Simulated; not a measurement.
Results of a calculation; reference values are marked as such.
Dispersion coefficients C6 (hartree bohr^6) between ground-configuration atoms and ions, from the Casimir-Polder integral (3/pi) of alpha_A(iw) alpha_B(iw). Level of theory: scalar-relativistic Kohn-Sham, LB94 model potential, spin-unpolarised, spherical densities, finite nucleus; Fermi nuclear charge, rms radius of each element as measured or else 0.836 A^(1/3) + 0.57 fm (a radial shooting solver on a logarithmic mesh with Libxc functionals). Response by self-consistent Sternheimer equations with the Hartree and adiabatic LDA kernel, the relativistic mass of each level held fixed and spin-orbit coupling left out. For heavy and open-shell atoms this level of theory can miss by tens of per cent.

C6       No     P+     I+    Hs+   Gd2+   Mn3+    Xe+
No    859.6
P+    237.7  72.69
I+    348.8  108.7  165.2
Hs+   444.2  137.4  209.2  265.3
Gd2+  216.0  67.93  105.3  134.0  69.07
Mn3+  48.45  15.97  25.86  33.17  17.86  5.078
Xe+   329.1  103.7  158.4  200.6  101.6  25.26  152.2

Static polarisabilities (bohr^3): No ([Rn] 5f14 7s2) 72.83, P+ ([Ne] 3s2 3p2) 14.25, I+ ([Kr] 4d10 5s2 5p4) 19.46, Hs+ ([Rn] 5f14 6d5 7s2) 25.39, Gd2+ ([Xe] 4f7 5d1) 11.73, Mn3+ ([Ar] 3d4) 2.018, Xe+ ([Kr] 4d10 5s2 5p5) 17.68. The combination rule 2 Ca Cb / ((alpha_b/alpha_a) Ca + (alpha_a/alpha_b) Cb) gives 200.3 for Hs+-Xe+, against 200.6 from the integral.

Timing: 7 timed runs behind this took 0.32 to 1.5 s of wall time each (median 0.82 s), on one thread (processor not recorded).
